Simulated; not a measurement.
Reactions of `C[Si](O)(S)BF`.

Program: an electronic-structure code. Geometries: PBE0-D4/def2-TZVP. ΔE: electronic, gas phase. CCSD(T)/CBS is the MP2 limit (def2-TZVPP, def2-QZVPP) plus CCSD(T) − MP2 in def2-TZVPP, frozen cores. This one scheme is used for every species, atoms too. Functionals use def2-TZVPP. B3LYP here is the variant with VWN-RPA as its local correlation; programs differ in this. No spin–orbit coupling; open shells (•) take unrestricted orbitals. Spin–orbit coupling would lower the free atoms: a little for B, C, F, O, S, Si. def2 core potentials past Kr. Bonds to Ge, Sn are less sure, by a few kJ/mol each and by 10 to 20 or more in all where they break to atoms, as the def2 sets lack core-valence functions. Scalar relativity is left out up to krypton. One conformer a species, not always the lowest. Close contacts that the SMILES don't draw, and that count in the energies: S···Al 2.50 Å in `C[Si](O)([AlH2])S`.

```json
{"reaction": "`C[Si](O)(S)BF` → `OBF` + `C[Si]S`", "B3LYP-D4 (kJ/mol)": "81", "CCSD(T)/CBS(def2) (kJ/mol)": "88"}
{"reaction": "`C[Si](O)(S)BF` + `C[N]([SiH3])[GeH3]` → `C[N]([GeH3])BF` + `C[Si](O)([SiH3])S`", "B3LYP-D4 (kJ/mol)": "-123", "CCSD(T)/CBS(def2) (kJ/mol)": "-121"}
{"reaction": "`C[Si](O)(S)BF` → B• + C• + F• + 6 H• + O• + S• + Si•", "B3LYP-D4 (kJ/mol)": "4501", "CCSD(T)/CBS(def2) (kJ/mol)": "4513"}
{"reaction": "`C[Si](O)(S)BF` → `CBF` + `O[Si]S`", "B3LYP-D4 (kJ/mol)": "96", "CCSD(T)/CBS(def2) (kJ/mol)": "106"}
{"reaction": "`C[Si](O)(S)BF` + `[SiH3]B[SiH3]` → `C[Si](O)([SiH3])S` + `FBB[SiH3]`", "B3LYP-D4 (kJ/mol)": "-31", "CCSD(T)/CBS(def2) (kJ/mol)": "-28"}
{"reaction": "`C[Si](O)(S)BF` + H–F → `FBF` + `C[SiH](O)S`", "B3LYP-D4 (kJ/mol)": "-196", "CCSD(T)/CBS(def2) (kJ/mol)": "-192"}
{"reaction": "`C[Si](O)(S)BF` + HCl → `C[Si](O)(S)Cl` + `BF`", "B3LYP-D4 (kJ/mol)": "-141", "CCSD(T)/CBS(def2) (kJ/mol)": "-144"}
{"reaction": "`C[Si](O)(S)BF` + `[OH][GeH3]` → `FB[O][GeH3]` + `C[SiH](O)S`", "B3LYP-D4 (kJ/mol)": "-191", "CCSD(T)/CBS(def2) (kJ/mol)": "-191"}
{"reaction": "`C[Si](O)(S)BF` + `[NH2][AlH2]` → `NBF` + `C[Si](O)([AlH2])S`", "B3LYP-D4 (kJ/mol)": "-71", "CCSD(T)/CBS(def2) (kJ/mol)": "-69"}
{"reaction": "`C[Si](O)(S)BF` + `[BH2][SnH2][SiH3]` → `[BH2][SnH2][BH]F` + `C[Si](O)([SiH3])S`", "B3LYP-D4 (kJ/mol)": "19", "CCSD(T)/CBS(def2) (kJ/mol)": "18"}
```

Largest T1 diagnostic: 0.015, for `[BH2][SnH2][BH]F`.

Wall-clock times of runs on species here (2 to 13 atoms): PBE0-D4/def2-TZVPP single point (23 runs), 0.15 to 20 s each on 2 to 4 threads, plus one NVIDIA H100 GPU for one of the runs; CCSD(T)/def2-TZVPP single point (23 runs), 0.25 s to 8.2 min each on 2 to 4 threads, plus one NVIDIA H100 GPU for one of the runs; PBE0-D4/def2-TZVP relaxation (23 runs), 0.65 s to 3 min each on 2 to 4 threads, plus one NVIDIA H100 GPU for one of the runs; PBE0-D4/def2-TZVP vibrational analysis (20 runs), 1.2 s to 9.5 min each on 2 to 4 threads. They ran on various AMD EPYC, Arm Neoverse and Intel Xeon processors (where recorded). Some hosts and some GPUs were shared, so the times are rough. The program was a development build.
